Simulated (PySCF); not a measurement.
All of these have the formula C6H12SSi2. Computed with PySCF 2.14.0, density-fitted response routines, TDDFT CAM-B3LYP/def2-SVPD, vertical, gas phase, core orbitals frozen in the response. Geometries: PBE0-D3(BJ)/def2-SVP; one conformer of each isolated species. Triplets are in the Tamm–Dancoff approximation.

A. `C=C(C)CC#C[SiH2]S[SiH3]`
B. `C=C(C)[Si@@H](C#C[SiH3])SC`
C. `C#C[Si@@H](S[SiH3])C1CCC1`
D. `[SiH3]CC[SiH2]c1cccs1`

Lowest singlet levels (six at most, fewer where fewer were computed) with oscillator strengths:

1. 233 nm (f 0.018); 226 nm (f 0.004); 218 nm (f 0.002); 216 nm (f 0.004); 207 nm (f 0.003); 200 nm (f 0.008); T1 4.14 eV
2. 212 nm (f 0.001); 209 nm (f 0.020); 202 nm (f 0.006); 200 nm (f 0.011); 198 nm (f 0.005); 190 nm (f 0.003); T1 4.84 eV
3. 225 nm (f 0.216); 217 nm (f 0.099); 195 nm (f 0.004); 192 nm (f 0.001); 186 nm (f 0.000); 180 nm (f 0.013); T1 3.64 eV
4. 219 nm (f 0.000); 214 nm (f 0.041); 206 nm (f 0.001); 206 nm (f 0.004); 200 nm (f 0.005); 187 nm (f 0.006); T1 4.30 eV

Problem. Match each spectrum to its molecule.

Solution. 1 = B, 2 = C, 3 = D, 4 = A.
- A: S1 at 5.66 eV, HOMO-2→LUMO (40%), HOMO-3→LUMO (27%); Löwdin shares by element: HOMO sulfur 62%, silicon 14%, carbon 4% or more (atoms not listed hold the other 20%); LUMO carbon 28% or more, sulfur 19%, silicon 18% or more (atoms not listed hold the other 36%); HOMO -8.57 and LUMO 0.33 eV.
- B: S1 at 5.31 eV, HOMO→LUMO (73%); Löwdin shares by element: HOMO sulfur 70%, carbon 10% or more, silicon 6% or more; LUMO carbon 36% or more, silicon 13% or more, sulfur 12% (atoms not listed hold the other 39%); HOMO -8.20 and LUMO 0.13 eV.
- C: S1 at 5.84 eV, HOMO-2→LUMO (25%), HOMO-1→LUMO (22%), HOMO-3→LUMO (11%); Löwdin shares by element: HOMO sulfur 67%, silicon 17% (atoms not listed hold the other 16%); LUMO carbon 38% or more, sulfur 19%, silicon 13% or more (atoms not listed hold the other 30%); HOMO -8.57 and LUMO 0.47 eV.
- D: S1 at 5.51 eV, HOMO→LUMO (89%); Löwdin shares by element: HOMO carbon 77% or more (atoms not listed hold the other 23%); LUMO carbon 53% or more, sulfur 20% (atoms not listed hold the other 27%); HOMO -8.15 and LUMO 0.23 eV.

Timing: 4 timed runs behind this (TDDFT CAM-B3LYP/def2-SVPD; inputs of 21 atoms) needed 10 to 22 min of wall time each, on one thread of Arm Neoverse N1 or Arm Neoverse V2. The hosts were shared, so the times are rough.
